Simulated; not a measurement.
All-electron atom: neutral holmium in [Kr] 4d10 4f11 5s1 5p6 6s2 5f1 (not the ground configuration). All-electron calculation, scalar-relativistic Kohn-Sham, LDA (Slater exchange, Perdew-Wang correlation), spin-unpolarised, spherical densities, finite nucleus; Fermi nuclear charge, rms radius 5.2022 fm. Program: a radial shooting solver on a logarithmic mesh with Libxc functionals.

Radial electron density D(r) = 4 pi r^2 rho(r):

```
   r/bohr * D(r) (the largest magnitude, 120, reaches the edge; | marks zero)
 0.001266 |  *
 0.001814 |     *
 0.002579 |         *
 0.003668 |              *
 0.005257 |                      *
 0.007475 |                               *
  0.01063 |                                      *
  0.01511 |                                        *
  0.02166 |                                     *
   0.0308 |                                    *
   0.0438 |                                             *
  0.06277 |                                                      *
  0.08926 |                                              *
   0.1269 |                                         *
   0.1805 |                                                *
   0.2587 |                                *
   0.3678 |                     *
    0.523 |                         *
   0.7496 |             *
    1.066 |      *
    1.516 |  *
    2.155 |*
    3.089 *
    4.392 *
    6.245 *
    8.951 *
    12.73 *
     18.1 *
    25.73 *
    36.88 *
```

D(r) has 5 maxima, at r = 0.0143, 0.0638, 0.178, 0.487, 15.7 bohr, and minima at 0.0273, 0.116, 0.345, 7.94 bohr, inside which lie 1.93, 11.09, 29.51, 66.03 electrons.

Time and hardware: the run behind this took 0.17 s of wall time on one thread of Arm Neoverse V2. The host was shared with other jobs, which can slow a run.
